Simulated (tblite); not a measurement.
Compound: C₅H₁₅AlAsF.
Bonds: C1–C2, C2–C3, C3–C4, C4–C5, C3–As6, As6–Al7, Al7–F8. Hydrogens: H9, H10, H11 on C1; H12, H13 on C2; H14 on C3; H15, H16 on C4; H17, H18, H19 on C5; H20, H21 on As6; H22, H23 on Al7.

Computed with GFN2-xTB (tblite), gas phase: L-BFGS steps from a force-field or distance-geometry start until the largest atomic force falls under 0.01 eV/Å.

Step 124: E = -724.6893 eV
```
atom  x, y, z in Å  |  force x, y, z in eV/Å
C1     -1.6699   -1.6760    0.0838   -0.016  -0.005   0.005
C2     -1.0267   -0.4261    0.6717    0.019   0.005   0.003
C3     -0.4438    0.4871   -0.4066    0.016  -0.015  -0.017
C4      0.3286    1.6748    0.1772    0.000  -0.013  -0.007
C5     -0.5395    2.6482    0.9681    0.012  -0.011  -0.001
As6     0.8543   -0.5323   -1.5294    0.007   0.055   0.013
Al7     2.5036   -1.9264   -0.0676   -0.026  -0.011  -0.001
F8      3.8209   -1.9016   -1.0679    0.027  -0.011   0.011
H9     -0.9008   -2.3156   -0.3632   -0.048   0.003  -0.012
H10    -2.4038   -1.4074   -0.6779    0.029  -0.033   0.004
H11    -2.1724   -2.2465    0.8625    0.000   0.015  -0.024
H12    -0.2234   -0.7308    1.3501    0.024   0.025   0.026
H13    -1.7767    0.1230    1.2465    0.018  -0.008   0.023
H14    -1.2610    0.8595   -1.0381    0.020  -0.001  -0.030
H15     0.7963    2.2204   -0.6541   -0.007   0.026   0.022
H16     1.1377    1.2904    0.8105   -0.035   0.014   0.028
H17     0.0567    3.4908    1.3090    0.016   0.024  -0.033
H18    -1.3439    3.0256    0.3401   -0.016   0.018   0.012
H19    -0.9773    2.1791    1.8448    0.019  -0.052  -0.015
H20     1.1423    0.5710   -2.5085   -0.041  -0.011   0.050
H21    -0.1178   -1.1433   -2.4873    0.006  -0.018  -0.025
H22     2.5734   -1.0236    1.1932   -0.020   0.017  -0.046
H23     1.6386   -3.2131   -0.0469   -0.004  -0.014   0.014
```

Step 125: E = -724.6904 eV
```
atom  x, y, z in Å  |  force x, y, z in eV/Å
C1     -1.6697   -1.6746    0.0827   -0.005  -0.007  -0.003
C2     -1.0187   -0.4284    0.6706    0.006   0.011  -0.012
C3     -0.4424    0.4869   -0.4100    0.020  -0.009  -0.007
C4      0.3295    1.6754    0.1737   -0.002  -0.021  -0.021
C5     -0.5390    2.6434    0.9704    0.023  -0.010  -0.011
As6     0.8562   -0.5303   -1.5328   -0.006   0.069  -0.022
Al7     2.4935   -1.9247   -0.0591    0.011   0.005  -0.026
F8      3.8179   -1.8978   -1.0510    0.014  -0.019   0.016
H9     -0.9065   -2.3159   -0.3728   -0.050   0.011   0.004
H10    -2.4072   -1.4027   -0.6748    0.026  -0.025   0.017
H11    -2.1687   -2.2446    0.8638   -0.005   0.007  -0.029
H12    -0.2097   -0.7377    1.3412    0.007   0.031   0.014
H13    -1.7632    0.1209    1.2534    0.033  -0.023   0.012
H14    -1.2611    0.8588   -1.0410    0.029  -0.013  -0.008
H15     0.7913    2.2259   -0.6576   -0.006   0.022   0.014
H16     1.1440    1.2905    0.8002   -0.046   0.023   0.035
H17     0.0555    3.4886    1.3068    0.017   0.025  -0.011
H18    -1.3473    3.0184    0.3467   -0.026   0.015   0.006
H19    -0.9708    2.1702    1.8478    0.024  -0.041  -0.005
H20     1.1377    0.5738   -2.5153   -0.034  -0.024   0.066
H21    -0.1170   -1.1416   -2.4900    0.009  -0.024  -0.019
H22     2.5622   -1.0180    1.1967   -0.024   0.024  -0.025
H23     1.6290   -3.2094   -0.0397   -0.017  -0.028   0.015
```

Step 126: E = -724.6916 eV
```
atom  x, y, z in Å  |  force x, y, z in eV/Å
C1     -1.6673   -1.6746    0.0820    0.005  -0.010  -0.011
C2     -1.0090   -0.4315    0.6694   -0.006   0.011  -0.022
C3     -0.4401    0.4866   -0.4134    0.017   0.000   0.006
C4      0.3297    1.6768    0.1696   -0.003  -0.015  -0.027
C5     -0.5387    2.6395    0.9727    0.021  -0.004  -0.019
As6     0.8589   -0.5260   -1.5363   -0.015   0.051  -0.048
Al7     2.4802   -1.9233   -0.0511    0.048   0.016  -0.056
F8      3.8121   -1.8993   -1.0345   -0.002  -0.026   0.025
H9     -0.9101   -2.3190   -0.3795   -0.045   0.017   0.020
H10    -2.4064   -1.4008   -0.6729    0.017  -0.011   0.024
H11    -2.1649   -2.2425    0.8653   -0.006  -0.004  -0.029
H12    -0.1947   -0.7449    1.3330   -0.007   0.039  -0.003
H13    -1.7485    0.1165    1.2606    0.043  -0.029   0.001
H14    -1.2610    0.8569   -1.0435    0.033  -0.023   0.013
H15     0.7848    2.2330   -0.6616   -0.002   0.012   0.008
H16     1.1490    1.2929    0.7909   -0.053   0.030   0.033
H17     0.0546    3.4880    1.3035    0.010   0.013   0.012
H18    -1.3525    3.0132    0.3550   -0.026   0.003   0.000
H19    -0.9638    2.1611    1.8505    0.034  -0.020   0.003
H20     1.1359    0.5775   -2.5201   -0.026  -0.017   0.064
H21    -0.1145   -1.1383   -2.4941    0.015  -0.025  -0.010
H22     2.5486   -1.0101    1.1978   -0.028   0.028  -0.003
H23     1.6130   -3.2047   -0.0333   -0.024  -0.037   0.018
```

**Question.** Estimate the geometry and energy of step 127. (The exact step hangs on the optimiser's Hessian estimate; all steps are aligned on step 126, rigid shifts and turns removed.)

**Answer.** E = -724.6928 eV, largest force 0.099 eV/Å
```
atom  x, y, z in Å  |  force x, y, z in eV/Å
C1     -1.6633   -1.6760    0.0814    0.011  -0.006  -0.016
C2     -0.9982   -0.4357    0.6682   -0.015   0.004  -0.021
C3     -0.4375    0.4863   -0.4161    0.008   0.007   0.017
C4      0.3292    1.6792    0.1650   -0.007   0.001  -0.024
C5     -0.5385    2.6371    0.9744    0.009   0.005  -0.021
As6     0.8618   -0.5200   -1.5403   -0.019   0.003  -0.052
Al7     2.4658   -1.9217   -0.0444    0.064   0.018  -0.073
F8      3.8054   -1.9073   -1.0177   -0.008  -0.029   0.028
H9     -0.9117   -2.3242   -0.3835   -0.030   0.017   0.027
H10    -2.4025   -1.4008   -0.6724    0.005   0.007   0.026
H11    -2.1617   -2.2409    0.8659   -0.007  -0.014  -0.024
H12    -0.1792   -0.7527    1.3253   -0.015   0.043  -0.022
H13    -1.7325    0.1098    1.2682    0.041  -0.025  -0.006
H14    -1.2612    0.8536   -1.0443    0.029  -0.026   0.024
H15     0.7766    2.2406   -0.6669    0.006   0.000   0.003
H16     1.1528    1.2985    0.7827   -0.052   0.032   0.025
H17     0.0542    3.4888    1.2995   -0.002  -0.007   0.031
H18    -1.3591    3.0100    0.3645   -0.015  -0.014  -0.004
H19    -0.9558    2.1531    1.8533    0.044   0.006   0.007
H20     1.1364    0.5818   -2.5226   -0.018   0.012   0.044
H21    -0.1109   -1.1333   -2.4991    0.020  -0.025  -0.003
H22     2.5328   -1.0000    1.1974   -0.028   0.026   0.012
H23     1.5928   -3.1993   -0.0287   -0.024  -0.035   0.024
```

The energy changes by -0.0012 eV. The first-order estimate −F·Δx gives -0.0018 eV and the mean of the old and new forces, exact on a quadratic surface, -0.0013 eV. The step makes an angle of 81° with the force vector and moves no atom by more than 0.021 Å.

What follows is the cost of the whole relaxation. The run took 3.2 s wall on Arm Neoverse N1, one thread, on a shared host.
